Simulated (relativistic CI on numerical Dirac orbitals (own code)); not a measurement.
Electric-dipole lines of No95+

Computed by Dirac-Coulomb-Breit CI, separate exchange-only KLI orbitals for each configuration, QED by a radiative potential, unscaled Slater integrals (own radial code, finite nucleus).

Configurations in the expansion (outside the closed core 1s2): 2s²2p³, 2s2p⁴, 2p⁵, 2s²2p²3s, 2s²2p²3p, 2s²2p²3d, 2p⁴3s, 2p⁴3p, 2p⁴3d, 2s2p³3s, 2s2p³3p, 2s2p³3d, 2s²2p²4s, 2s²2p²4p, 2s²2p²4d, 2s²2p²4f, 2s²2p3s², 2s²2p3s3p, 2s²2p3s3d, 2s²2p²5s, 2s²2p3p², 2s²2p²5p, 2s²2p²5d, 2s²2p²5f, 2s²2p²5g, 2s²2p3p3d, 2s2p³4s, 2s2p²3s², 2s²2p3d², 2s2p³4p, 2s2p³4d, 2s2p³4f, 2s2p²3s3p, 2s2p²3s3d, 2s2p²3p², 2s2p²3p3d. Levels of other configurations are missing.

```
λ vac (nm)                 Lower                 Upper   A (s⁻¹)  log gf  S velocity/length
   0.04874     2s²2p³ ²D°5/2 [3]  2s²2p²3d ²F7/2 [190]  6.79e+15    0.29               1.00
   0.04894     2s²2p³ ²P°3/2 [1]   2s²2p²3d ²D3/2 [56]  6.80e+15   -0.01               1.00
   0.04895       2s2p⁴ ⁴P5/2 [5]  2s2p³3d ⁴D°5/2 [250]  7.25e+15    0.19               0.99
   0.04895     2s²2p³ ²P°3/2 [1]   2s²2p²3d ²D5/2 [55]  8.70e+15    0.27               1.00
   0.04896       2s2p⁴ ⁴P5/2 [5]  2s2p³3d ⁴F°7/2 [249]  6.68e+15    0.28               0.99
   0.04897       2s2p⁴ ²P3/2 [7]  2s2p³3d ²F°5/2 [273]  8.61e+15    0.27               0.99
   0.06483      2s2p⁴ ²D5/2 [10]  2s2p³3d ²F°7/2 [296]  4.27e+15    0.33               1.00
   0.06498     2s²2p³ ⁴S°3/2 [2]   2s²2p²3d ²D5/2 [66]  6.04e+15    0.36               1.00
   0.06502     2s²2p³ ²D°5/2 [3]   2s²2p²3d ²F7/2 [67]  8.99e+15    0.66               1.00
   0.06523       2s2p⁴ ⁴P5/2 [5]   2s2p³3d ⁴D°7/2 [82]  7.57e+15    0.59               1.00
   0.06524     2s²2p³ ²P°3/2 [1]   2s²2p²3d ²D5/2 [18]  5.63e+15    0.33               1.00
   0.06524      2s2p⁴ ²D5/2 [10]  2s2p³3d ²D°5/2 [287]  6.91e+15    0.42               0.99
   0.06524       2s2p⁴ ⁴P5/2 [5]   2s2p³3d ²D°5/2 [81]  4.26e+15    0.21               0.99
   0.06528       2s2p⁴ ⁴P3/2 [9]  2s2p³3d ⁴D°5/2 [282]  6.00e+15    0.36               1.00
   0.06529     2s²2p³ ²P°1/2 [4]   2s²2p²3d ²D3/2 [68]  5.52e+15    0.15               1.00
   0.06531      2s2p⁴ ²D5/2 [10]  2s2p³3d ²F°7/2 [285]  4.86e+15    0.40               1.00
   0.06534       2s2p⁴ ²P3/2 [7]   2s2p³3d ²D°5/2 [86]  7.96e+15    0.49               1.00
   0.16636     2s²2p³ ²P°3/2 [1]       2s2p⁴ ²P3/2 [7]  6.06e+14    0.00               1.02
   0.19735   2s²2p²3d ²D5/2 [18]  2s²2p²4f ²F°7/2 [50]  1.15e+15    0.73               1.00
   0.43356  2s²2p²4f ²F°7/2 [50]   2s²2p²5g ²G9/2 [96]  3.60e+14    1.01               1.00
```

Terms are leading LS components. Brackets give the number of a level in order of energy, since labels repeat. The list gives strong lines, with weight on those to low levels, among the lowest 299 of 1461 levels, so that lines to higher ones, which can be the strongest, are missing. Levels whose partners in the same complex of configurations lie outside the list can be far off, and so can their lines. Rates are taken at the computed energies, electric ones in the length gauge. A velocity-to-length ratio far from 1 marks an uncertain rate.

At this charge energies of transitions that change n are usually good to better than 1 %, and those within a shell (Δn = 0) to a few per cent.

LS names give the leading component of a level, which can be under half, so a name can repeat, a term be missing and a line seem to break the LS rules.

Timing: the run behind this took 3 s (wall time) on one thread (processor not recorded).
